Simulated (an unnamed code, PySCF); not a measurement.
Positional isomers: benzothiophene silyl+ethynyl. All species are isolated molecules in the gas phase. Strings in code marks are SMILES.

Quantity: electronic energy of isomers of C10H8SSi relative to `C#Cc1c([SiH3])sc2ccccc12`, in kcal/mol. The restricted reference of `C#Cc1c([SiH3])ccc2ccsc12`, `C#Cc1c([SiH3])ccc2sccc12`, `C#Cc1c([SiH3])sc2ccccc12`, `C#Cc1cc([SiH3])c2sccc2c1`, `C#Cc1cc([SiH3])cc2ccsc12`, `C#Cc1cc([SiH3])cc2sccc12`, `C#Cc1cc2c([SiH3])cccc2s1`, `C#Cc1cc2cc([SiH3])ccc2s1`, `C#Cc1cc2ccc([SiH3])cc2s1`, `C#Cc1cc2cccc([SiH3])c2s1`, `C#Cc1cc2ccsc2cc1[SiH3]`, `C#Cc1cc2sccc2cc1[SiH3]` and `C#Cc1ccc([SiH3])c2ccsc12` is unstable towards unrestricted orbitals.

Level 1: frozen-core MP2/cc-pVDZ // PBE-D3(BJ)/def2-SVP (unnamed code)
Level 2: B3LYP/6-31G* // PBE-D3(BJ)/def2-SVP (PySCF)
Level 3: PBE/6-31G* // PBE-D3(BJ)/def2-SVP (PySCF)
Level 4: HF/STO-3G // PBE-D3(BJ)/def2-SVP (PySCF)

```
species                     level 2  level 3  level 4
--------------------------  -------  -------  -------
`C#Cc1cc2c([SiH3])cccc2s1`     2.60     2.33     2.61
`C#Cc1c([SiH3])ccc2sccc12`     2.61     2.33     3.64
`C#Cc1cc2cccc([SiH3])c2s1`     2.54     2.23     2.55
`C#Cc1cc2cc([SiH3])ccc2s1`     2.56     2.55     2.73
`C#Cc1cc2ccsc2cc1[SiH3]`       2.78     2.68     3.36
`C#Cc1cc([SiH3])c2sccc2c1`     3.22     3.21     3.12
`C#Cc1cc([SiH3])cc2sccc12`     2.72     2.78     3.62
`C#Cc1ccc([SiH3])c2ccsc12`     3.04     2.85     3.40
`C#Cc1c([SiH3])ccc2ccsc12`     2.76     2.48     3.46
`C#Cc1cc([SiH3])cc2ccsc12`     3.12     3.20     3.55
`C#Cc1cc2ccc([SiH3])cc2s1`     2.49     2.46     2.65
`C#Cc1cc2sccc2cc1[SiH3]`       2.74     2.61     3.53
```

### Question
What does level 1 give for each?

### Answer

- `C#Cc1cc2c([SiH3])cccc2s1`: 3.23
- `C#Cc1c([SiH3])ccc2sccc12`: 2.29
- `C#Cc1cc2cccc([SiH3])c2s1`: 3.15
- `C#Cc1cc2cc([SiH3])ccc2s1`: 4.06
- `C#Cc1cc2ccsc2cc1[SiH3]`: 2.95
- `C#Cc1cc([SiH3])c2sccc2c1`: 3.27
- `C#Cc1cc([SiH3])cc2sccc12`: 3.09
- `C#Cc1ccc([SiH3])c2ccsc12`: 2.62
- `C#Cc1c([SiH3])ccc2ccsc12`: 2.39
- `C#Cc1cc([SiH3])cc2ccsc12`: 3.41
- `C#Cc1cc2ccc([SiH3])cc2s1`: 3.86
- `C#Cc1cc2sccc2cc1[SiH3]`: 2.98
